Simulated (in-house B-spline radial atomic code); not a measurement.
**RPA and G0W0 on SCAN: Ts5+**

Configuration [Rn] 5f14 6d10 7s2, mean-field start SCAN. Computed with an all-electron radial atomic-structure program (B-spline basis): all electrons, scalar-relativistic (spin-free one-electron X2C), finite nucleus, each spin shell either full or empty, empty states to l = 9 with an (l + 1/2)⁻⁴ tail; G0W0 by contour deformation at full frequency.

The configuration is carried over from the isoelectronic series.

Without the two-electron picture change, the correlation of inner shells comes somewhat too large for so heavy an element.

Command:
```bash
python run_gw.py task.json out
```
Settings (radii: box in bohr, nucleus in fm):
```
Z                        117
electrons                112
configuration            [Rn] 5f14 6d10 7s2
hamiltonian              x2c
method                   scan,scan
lmax                     9
rms_radius               6.1289
spin_polarised           False
box_radius               10.43
intervals                66
ion_configuration        [Rn] 5f14 6d10 7s1
```

Time taken, with all properties: 12 s on 1 thread of AMD EPYC 7R13 Processor (shared host).

Energies (hartree):

```
                                     term         value
                         mean-field total  -53043.03732
Hartree-Fock functional on these orbitals  -53024.71768
                      direct second order       -12.657
                    second-order exchange        3.0184
                         SOSEX correction        2.8727
```

Problem. What is the RPA correlation energy, and what remains with SOSEX?

Solution. RPA gives -11.223 hartree (-2.73 eV per electron); RPA + SOSEX gives -8.3502, and the second-order doubles -9.6389 hartree (no singles). SOSEX takes back 26 % of the RPA value.

Quasi-particle levels (eV):

```tsv
level	occupied	mean field	Σx - vxc	Σc	QP weight	G0W0
7s	yes	-71.57	-4.56	?	?	?
6d	yes	-81.16	-7.48	-0.52	0.955	-89.15
5f	yes	-190.45	-18.48	5.44	0.866	-203.48
7p	no	-48.24	5.35	-1.59	0.974	-44.47
```

G0W0 = mean field + (Σx - vxc) + Σc, with Σc (partial-wave tail included) taken at the quasi-particle energy. Only the outer levels were computed. Levels of low weight are left out.

Problem. Where does G0W0 put 7s?

Solution. At -78.24 eV, with Σc = -2.10 eV and a quasi-particle weight of 0.967.

Problem. What does it cost to remove one electron (to [Rn] 5f14 6d10 7s1) by differences of total energies, each species on its own start (correlation terms add to the Hartree-Fock functional)?

Solution. SCAN 77.33 eV, Hartree-Fock functional 75.58 eV, + RPA 78.19 eV, + RPA + SOSEX 77.69 eV, + second order 79.39 eV.
